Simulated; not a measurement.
Species: Fm3+. Configuration: [Rn] 5f11 (the NIST ground configuration).

All-electron calculation, scalar-relativistic Kohn-Sham, PBE, spin-unpolarised, spherical densities, point nucleus. Program: a radial shooting solver on a logarithmic mesh with Libxc functionals.

Energy parts (Ry):
total: -69463.8826
kinetic: 85376.9897
electron-nucleus: -179053.4343
Hartree: 25312.4764
exchange-correlation: -1099.9143

Orbitals (lengths in bohr, moments of r in powers of bohr; <r^-3> diverges for s and p1/2; r(max) is where P^2 peaks):
| orbital | occ. | eigenvalue (Ry) | <r> | <r^2> | r(max) | <r^-3> |
|---|---|---|---|---|---|---|
| 1s | 2 | -10512.13 | 0.01196 | 0.0002038 | 0.006887 | - |
| 2s | 2 | -2032.959 | 0.05020 | 0.003013 | 0.04214 | - |
| 2p | 6 | -1629.809 | 0.04811 | 0.002845 | 0.03708 | 68440 |
| 3s | 2 | -528.1505 | 0.1299 | 0.01936 | 0.1201 | - |
| 3p | 6 | -418.5101 | 0.1364 | 0.02161 | 0.1253 | 17170 |
| 3d | 10 | -336.4171 | 0.1247 | 0.01815 | 0.1029 | 1750 |
| 4s | 2 | -142.4595 | 0.2790 | 0.08781 | 0.2665 | - |
| 4p | 6 | -106.8321 | 0.3047 | 0.1054 | 0.2895 | 4716 |
| 4d | 10 | -75.55293 | 0.3149 | 0.1139 | 0.2919 | 445.4 |
| 4f | 14 | -43.92076 | 0.3047 | 0.1078 | 0.2496 | 102.7 |
| 5s | 2 | -34.42651 | 0.5659 | 0.3579 | 0.5422 | - |
| 5p | 6 | -23.01670 | 0.6429 | 0.4638 | 0.6082 | 1219 |
| 5d | 10 | -12.30142 | 0.7419 | 0.6248 | 0.6777 | 96.82 |
| 6s | 2 | -6.58185 | 1.236 | 1.706 | 1.133 | - |
| 6p | 6 | -3.90006 | 1.549 | 2.694 | 1.377 | 191.0 |
| 5f | 11 | -2.56078 | 1.061 | 1.360 | 0.8194 | 12.04 |

The highest occupied level is 5f at -34.841 eV. Summed over all electrons, <r^2> = 48.11 bohr^2, which gives a Langevin (diamagnetic) susceptibility term of -38.1 x 10^-6 cm^3/mol. The density falls to 0.001 e/bohr^3 at r = 3.31 bohr.

Time and hardware: the calculation behind this needed 0.19 s on one thread (processor not recorded).
